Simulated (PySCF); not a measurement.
Isomers of [C6H6NSi]-.

All values: PBE0/pcSseg-1 (PySCF) at GFN2-xTB geometries, gas phase, one conformer each.

Question: Rank by the highest IAO charge on any atom, lowest value first.
A. `[SiH3]C#CC1=C[N-]C=C1`
B. `C#Cc1c[n-]c([SiH3])c1`
C. `[CH2:1]=[CH:2][Si-:3]([C:4]#[N:5])[C:6]#[C:7][CH3:8]` (charge -1) with C1–C2–Si3–C4 151°, C2–Si3–C4–N5 121°
D. `[CH:1]#[C:2][C@H:3]([CH:4]=[CH2:5])[SiH-:6][C:7]#[N:8]` (charge -1) with C2–C3–C4–C5 144°, C2–C3–Si6–C7 -174°, C3–Si6–C7–N8 129°

Answer: D (+0.177 e), C (+0.293 e), B (+0.594 e), A (+0.619 e).

Question: Rank by the highest Hirshfeld charge on any atom, lowest value first.
A. `[CH2:1]=[CH:2][Si-:3]([C:4]#[N:5])[C:6]#[C:7][CH3:8]` (charge -1) with C1–C2–Si3–C4 151°, C2–Si3–C4–N5 121°
B. `C#CC1=C[N-]C([SiH3])=C1`
C. `c1(cc[n-]c1)C#C[SiH3]`
D. `[CH:1]#[C:2][C@H:3]([CH:4]=[CH2:5])[SiH-:6][C:7]#[N:8]` (charge -1) with C2–C3–C4–C5 144°, C2–C3–Si6–C7 -174°, C3–Si6–C7–N8 129°

Answer: A (+0.043 e), D (+0.063 e), B (+0.237 e), C (+0.260 e).

Question: Rank by LUMO energy, highest first.
A. `[CH:1]#[C:2][C@H:3]([CH:4]=[CH2:5])[SiH-:6][C:7]#[N:8]` (charge -1) with C2–C3–C4–C5 144°, C2–C3–Si6–C7 -174°, C3–Si6–C7–N8 129°
B. `[SiH3]C#Cc1cc[n-]c1`
C. `C#Cc1c[n-]c([SiH3])c1`
D. `[CH2:1]=[CH:2][Si-:3]([C:4]#[N:5])[C:6]#[C:7][CH3:8]` (charge -1) with C1–C2–Si3–C4 151°, C2–Si3–C4–N5 121°

Answer: C (4.65 eV), D (4.15 eV), A (3.92 eV), B (3.77 eV).

All values together:

| SMILES | HOMO (eV) | LUMO (eV) | lowest IAO charge (e) | highest IAO charge (e) | lowest Hirshfeld charge (e) | highest Hirshfeld charge (e) |
| --- | --- | --- | --- | --- | --- | --- |
| [SiH3]C#Cc1ccc[n-]1 | -1.06 | 3.81 | -0.503 (C) | +0.620 (Si) | -0.268 (N) | +0.262 (Si) |
| [SiH3]C#Cc1cc[n-]c1 | -1.20 | 3.77 | -0.513 (C) | +0.619 (Si) | -0.277 (N) | +0.260 (Si) |
| C#C[C@H](C=C)[SiH-]C#N | -0.66 | 3.92 | -0.390 (C) | +0.177 (H) | -0.322 (N) | +0.063 (H) |
| C=C[Si-](C#N)C#CC | -0.52 | 4.15 | -0.422 (C) | +0.293 (Si) | -0.327 (N) | +0.043 (H) |
| C#Cc1c[n-]c([SiH3])c1 | -1.29 | 4.65 | -0.387 (N) | +0.594 (Si) | -0.264 (N) | +0.237 (Si) |

Conformers: `[CH:1]#[C:2][C@H:3]([CH:4]=[CH2:5])[SiH-:6][C:7]#[N:8]` (charge -1) with C2–C3–C4–C5 144°, C2–C3–Si6–C7 -174°, C3–Si6–C7–N8 129°; `[CH2:1]=[CH:2][Si-:3]([C:4]#[N:5])[C:6]#[C:7][CH3:8]` (charge -1) with C1–C2–Si3–C4 151°, C2–Si3–C4–N5 121°.

Time and hardware: 5 timed runs behind this (PBE0/pcSseg-1 NMR shielding; inputs of 14 atoms) needed 21 to 24 s of wall time each (median 23 s), on one thread of Arm Neoverse V1. The hosts were shared, so the times are rough.
